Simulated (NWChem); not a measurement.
System: CH2F2O2Si; SMILES O=C[Si](O)(F)F

```xyz
8

O      0.0855     2.2827    -0.0002
C      0.8259     1.3247    -0.0028
Si    -0.0236    -0.3858     0.0000
O     -1.6211    -0.0794     0.0043
F      0.4147    -1.2512    -1.2796
F      0.4219    -1.2502     1.2780
H      1.9371     1.4694    -0.0065
H     -1.8072     0.8703     0.0051
```
Atoms are numbered in this order, from 1.

All runs: NWChem. Medium grid unless said otherwise, to which SCAN and Minnesota functionals are sensitive. Coordinates come from a PBE0/def2-SVP optimisation. Hybrids' shares of exact exchange are those that their runs print; pure functionals count as 0. The functionals differ in more than this share.

```
row                     share of exact exchange  highest occupied level (eV)
----------------------  -----------------------  ---------------------------
PBE/def2-TZVP                              0.00                        -6.48
B3LYP/def2-TZVP                            0.20                        -7.86
PBE0/def2-TZVP                             0.25                        -8.07
M06-2X/def2-TZVP                           0.54                        -9.63
Hartree-Fock/def2-TZVP                     1.00                     withheld
```

**Question.** Fit a straight line of the last column on the one before it, predict the withheld value, and compare with the run.

**Answer.** 
1. Means of the 4 shown rows: x = 0.247, y = -8.010. Slope Σ(x − x̄)(y − ȳ)/Σ(x − x̄)² = -0.8598/0.1491 = -5.768; intercept -6.582.
2. The shown rows scatter about the line by 0.090 (root mean square); the largest residual is -0.12, at B3LYP/def2-TZVP.
3. At x = 1.00 (Hartree-Fock/def2-TZVP; beyond the shown range) the line gives -12.35.
4. The run gives -12.05, +0.30 from the line, 3.3 times the scatter.
